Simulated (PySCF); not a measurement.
# Finite-field polarisability of F⁻ (fluorine, charge -1)

[Ne], closed-shell 1S. All numbers are calculated (PySCF 2.14, the spin-free X2C one-electron Hamiltonian (Gaussian nucleus), in aug-cc-pVTZ-DK). Frozen: 1s2. Energy changes in a uniform field (μhartree):

```json
{"axis": "x", "F (au)": "0.0053", "HF": "-99.830", "MP2": "-125.205", "CCSD": "-118.361", "CCSD(T)": "-123.586"}
{"axis": "x", "F (au)": "0.0106", "HF": "-399.603", "MP2": "-501.252", "CCSD": "-473.850", "CCSD(T)": "-494.787"}
```

Q: Derive α along x at CCSD(T) from the two fields.

A: With ΔE = −αF²/2 − γF⁴/24, α = −(16 ΔE(F) − ΔE(2F))/(6F²) = 8.797 bohr³.

Q: And the mean polarisability at each level?

A: HF 7.106, MP2 8.912, CCSD 8.425, CCSD(T) 8.797 bohr³.

The polarisability of an anion needs two sets of diffuse s and p functions; this basis lacks them, so these values show the method and not the converged property.
